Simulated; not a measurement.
`[F][Al]([F])[F]` + `BS` → `B[S][Al]([F])[F]` + H–F  (ligand exchange at the Al–F bond)

Calculated with an electronic-structure code (gas phase, PBE0-D4/def2-TZVP geometries, no zero-point term in ΔE). CCSD(T)/CBS is the MP2 limit (def2-TZVPP, def2-QZVPP) plus CCSD(T) − MP2 in def2-TZVPP, frozen cores. This one scheme is used for every species. Functionals use def2-TZVPP. Each species was taken in one conformer, which may not be the lowest. Close contacts that the SMILES don't draw, and that count in the energies: H···Al 1.92 Å in `B[S][Al]([F])[F]`.

```
             level  ΔE (eV)
           ωB97M-V     0.70
              PBE0     0.61
     HF/def2-TZVPP     1.04
CCSD(T)/def2-TZVPP     0.70
```

(1) What does CCSD(T)/CBS give? (An estimate is asked.)

Largest T1 diagnostic among the species: 0.015.

Results:

(1) The program gave: +0.66 eV. The listed levels differ from it by 0.04, -0.05, 0.38, 0.04 eV.

The D4 term adds −0.08 eV with B3LYP and −0.05 eV with PBE0; it sums over pairs of atoms, weighted by their polarisabilities, and B3LYP, whose exchange is more repulsive, gets the larger term. Leaving LDA and LC-ωPBE aside and taking each functional with its dispersion term where it has one, the values, not all of them listed here, spread over 0.27 eV, from HSE06-D4 to CAM-B3LYP-D4. LDA lies −0.14 eV from PBE without D4.

B3LYP here is the variant with VWN-RPA as its local correlation; programs differ in this.

CCSD(T)/CBS has its own doubt, a few kJ/mol and more with outer-core shells, so smaller differences from it don't rank the levels.

Wall times of runs on species here (2 to 7 atoms): PBE0-D4/def2-TZVPP single point (4 runs), 0.15 to 3.6 s each on 2 to 4 threads; B97M-V/def2-TZVPP single point (4 runs), 0.45 to 9 s each on 2 to 4 threads; PBE0-D4/def2-TZVP relaxation (4 runs), 0.76 to 31 s each on 2 to 4 threads; MP2/def2-QZVPP single point, 22 s on 2 threads. They ran on various AMD EPYC and Intel Xeon processors (where recorded). Some hosts were shared with other jobs. The program was a development build.
